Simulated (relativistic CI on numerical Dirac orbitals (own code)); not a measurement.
Calculated at this level of theory: Dirac-Coulomb-Breit CI, separate exchange-only KLI orbitals for each configuration, model QED (radiative potential, 1s self-energy scaled to tabulated hydrogen-like ionisation energies), unscaled Slater integrals (own radial code, finite nucleus).

Configuration list (outside the closed core [Ar] 3d10): 4s2.4p6.4d10.4f, 4s2.4p6.4d9.4f2, 4s2.4p5.4d10.4f2, 4s2.4p6.4d10.5s, 4s2.4p6.4d10.5p, 4s.4p6.4d10.4f2, 4s2.4p6.4d10.5d, 4s2.4p6.4d9.4f.5s, 4s2.4p6.4d10.5f, 4s2.4p6.4d9.4f.5p, 4s2.4p6.4d10.5g, 4s2.4p6.4d10.6s, 4s2.4p5.4d10.4f.5s, 4s2.4p6.4d10.6p, 4s2.4p6.4d9.4f.5f, 4s2.4p6.4d10.6d, 4s2.4p6.4d10.6f, 4s.4p6.4d10.5s2, 4s2.4p6.4d10.7s, 4s2.4p5.4d10.4f.5d, 4s2.4p6.4d10.7p, 4p6.4d10.4f3, 4p6.4d9.4f4, 4p5.4d10.4f4. Double excitations out of closed p, d and f shells are left out; levels of such configurations are missing from the list, as are those of other unlisted configurations, and high levels can miss mixing partners. These lack a partner that the ground configuration has and come out too high: 4s2.4p6.4d9.4f.5s, 4s2.4p6.4d9.4f.5p, 4s2.4p5.4d10.4f.5s, 4s2.4p6.4d9.4f.5f, 4s2.4p5.4d10.4f.5d.

At this charge energies of transitions that change n are usually good to better than 1 %, and those within a shell (Δn = 0) to a few per cent.

Outline of the computed level scheme of Pa XLV. Lowest level of each configuration: 4s2.4p6.4d10.4f 2F°_5/2 at 0.000 eV; 4s2.4p6.4d9.4f2 4F_3/2 at 277.760 eV.

Some strong electric-dipole decays among the lowest 45 levels: 4s2.4p6.4d9.4f2 4G_5/2 → 4s2.4p6.4d10.4f 2F°_5/2 (2.6e+11 s⁻¹); 4s2.4p6.4d9.4f2 2D_5/2 → 4s2.4p6.4d10.4f 2F°_5/2 (3.5e+10 s⁻¹); 4s2.4p6.4d9.4f2 4P_3/2 → 4s2.4p6.4d10.4f 2F°_5/2 (1.4e+10 s⁻¹); 4s2.4p6.4d9.4f2 4F_5/2 → 4s2.4p6.4d10.4f 2F°_5/2 (1.0e+10 s⁻¹); 4s2.4p6.4d9.4f2 4F_7/2 → 4s2.4p6.4d10.4f 2F°_5/2 (9.8e+09 s⁻¹); 4s2.4p6.4d9.4f2 4D_5/2 → 4s2.4p6.4d10.4f 2F°_5/2 (9.3e+09 s⁻¹); 4s2.4p6.4d9.4f2 2G_7/2 → 4s2.4p6.4d10.4f 2F°_5/2 (4.5e+09 s⁻¹); 4s2.4p6.4d9.4f2 4D_7/2 → 4s2.4p6.4d10.4f 2F°_5/2 (4.2e+09 s⁻¹).

LS names give the leading component of a level, which can be under half, so a name can repeat, a term be missing and a line seem to break the LS rules.

The run behind this took 2.5 s on one thread of Arm Neoverse V2. The host was shared with other jobs.
